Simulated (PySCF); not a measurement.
Isomers of C5H8. All species are isolated molecules in the gas phase. One relaxed conformer stands for each flexible species; it need not be the lowest. Strings in code marks are SMILES.

The brightest of the four lowest singlets (TDA) from two functionals at the same geometries (B3LYP-D3(BJ)/def2-TZVP), both in PySCF: PBE-D3(BJ)/def2-TZVP and B3LYP-D3(BJ)/def2-TZVP. B3LYP has the VWN-RPA correlation part, as in Gaussian. Excitations are Tamm–Dancoff values on a coarser integration grid. The basis has no diffuse functions, so Rydberg states are missing or too high.

```tsv
species	PBE-D3(BJ)/def2-TZVP (eV)
`C=C/C=C/C` (C–C–C–C torsion 180°)	6.01
`C=C/C=C\C` (C–C–C–C torsion 180°)	5.87
`CC1=CCC1`	7.24
`C[C@@H]1C=CC1`	7.39
`C=C1CCC1`	6.60
`C1(CC=1)CC` (C–C–C–C torsion 0°)	6.56
```

**Question.** What does B3LYP-D3(BJ)/def2-TZVP give for each?

**Answer.** 
- `C=C/C=C/C` (C–C–C–C torsion 180°): 6.13
- `C=C/C=C\C` (C–C–C–C torsion 180°): 6.04
- `CC1=CCC1`: 7.37
- `C[C@@H]1C=CC1`: 7.57
- `C=C1CCC1`: 6.92
- `C1(CC=1)CC` (C–C–C–C torsion 0°): 6.76
Over these rows, drawn at random from the members with no instability flagged (it was tested for open shells, ions and some series alone), PBE minus B3LYP-D3(BJ): mean -0.19 eV, from -0.32 eV to -0.12 eV.
